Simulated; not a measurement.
Cost and result up the ladder for cis-Cr(acnac)2 (C₁₀H₁₆CrN₂O₂) (31 atoms). Charge 0, multiplicity 5. Geometry: PBE-D4/def2-SVP.

| atom | x (Å) | y (Å) | z (Å) |
| --- | --- | --- | --- |
| C1 | 1.974 | -2.233 | 0.385 |
| C2 | 2.807 | -3.321 | -0.253 |
| C3 | 2.022 | -2.034 | 1.779 |
| C4 | 1.281 | -1.044 | 2.473 |
| C5 | 1.434 | -0.946 | 3.976 |
| C6 | -1.157 | 0.859 | -2.637 |
| C7 | -1.219 | 0.644 | -4.132 |
| C8 | -1.925 | 1.878 | -2.039 |
| C9 | -1.940 | 2.159 | -0.649 |
| C10 | -2.821 | 3.284 | -0.147 |
| Cr11 | 0.028 | -0.048 | -0.079 |
| N12 | 0.455 | -0.191 | 1.865 |
| N13 | -1.218 | 1.476 | 0.241 |
| O14 | 1.255 | -1.545 | -0.430 |
| O15 | -0.375 | 0.061 | -2.000 |
| H16 | 3.413 | -3.887 | 0.479 |
| H17 | 2.142 | -4.024 | -0.797 |
| H18 | 3.479 | -2.873 | -1.014 |
| H19 | 2.676 | -2.688 | 2.370 |
| H20 | 2.135 | -1.701 | 4.376 |
| H21 | 0.452 | -1.086 | 4.477 |
| H22 | 1.807 | 0.059 | 4.265 |
| H23 | 0.011 | 0.449 | 2.536 |
| H24 | -1.885 | 1.363 | -4.645 |
| H25 | -0.198 | 0.721 | -4.559 |
| H26 | -1.568 | -0.389 | -4.341 |
| H27 | -2.555 | 2.498 | -2.691 |
| H28 | -3.352 | 3.798 | -0.969 |
| H29 | -2.216 | 4.037 | 0.400 |
| H30 | -3.580 | 2.895 | 0.564 |
| H31 | -1.364 | 1.828 | 1.196 |

The program on 2 threads of AMD EPYC 7R13 on a shared host and a share (18 GiB) of an NVIDIA H100 80GB HBM3. Times are rough, and most runs start from the orbitals of an earlier one. PBE0-D4/def2-TZVP serves as the yardstick here, not as an exact answer. Differences are given only for rows in sets of like size (and for xTB, whose basis is part of the method), since another set adds its own error. Binding counts from free atoms at the same level (C triplet, Cr septet, N quartet, O triplet, H doublet; other spins of the atoms weren't run), without zero-point energy or a counterpoise term.

B3LYP takes the VWN-RPA correlation. Correlated methods freeze 19 core orbitals; core or outer-core shells of Cr are correlated, in sets that lack core-valence functions. Single mean-field runs in def2-TZVP are fitted with def2-universal-jkfit. No other spin state of charge 0 was run. Another isomer (quintet) lies 0.13 eV lower at PBE0-D4/def2-TZVP; other spin states weren't run for this one.

Run but left out: HF/STO-3G (⟨S²⟩ 6.31, where a pure state has 6.00).

Correlated methods converge slowly with the basis.

```
                         level  functions  wall time  binding energy per atom (eV)  difference from PBE0-D4/def2-TZVP (eV)
             PBE0-D4/def2-TZVP        575      3.6 s                          4.53                                    0.00
              PBE0-D4/def2-SVP        307      3.9 s                          4.59                                       –
               PBE-D4/def2-SVP        307      5.5 s                          4.71                                       –
PBE-D4/def2-TZVP (with forces)        575        6 s                          4.65                                    0.12
                 MP2/def2-TZVP        575        6 s                          4.41                                   -0.12
           r2SCAN-D4/def2-TZVP        575      7.5 s                          4.51                                   -0.02
            B3LYP-D4/def2-TZVP        575      7.5 s                          4.50                                   -0.03
```
